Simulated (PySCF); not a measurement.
Radial density of No⁸⁵⁺ (nobelium, charge +85)

r2SCAN0, [Ne] 3s2 3p5, 2P determinant. Calculation: PySCF 2.14, in an even-tempered Gaussian basis (16 s from 32 bohr⁻², ratio 2.5; 10 p from 42 bohr⁻², ratio 2.5; 4 d from 160 bohr⁻², ratio 2.7; 4 f from 250 bohr⁻², ratio 2.7); the non-relativistic Hamiltonian (point nucleus).

```
r (bohr)  4πr²ρ (e/bohr)  4πr²(ρα − ρβ)
0.000235          0.5061         0.0000
0.000395           1.386         0.0000
0.000664           3.712         0.0001
 0.00112           9.575         0.0003
 0.00188           23.19         0.0015
 0.00316           50.56         0.0095
 0.00532           92.53         0.0587
 0.00894           128.2         0.3183
  0.0150           125.7         1.3147
  0.0253           129.7         3.2422
  0.0426           166.0         2.3585
  0.0716           83.43         0.6223
   0.120           70.51         9.3806
   0.202           19.98         2.6483
   0.341          0.2168         0.0238
```

A non-relativistic calculation at this Z misses sizeable relativistic shifts. Spin-orbit coupling, absent here, splits the open shell strongly.
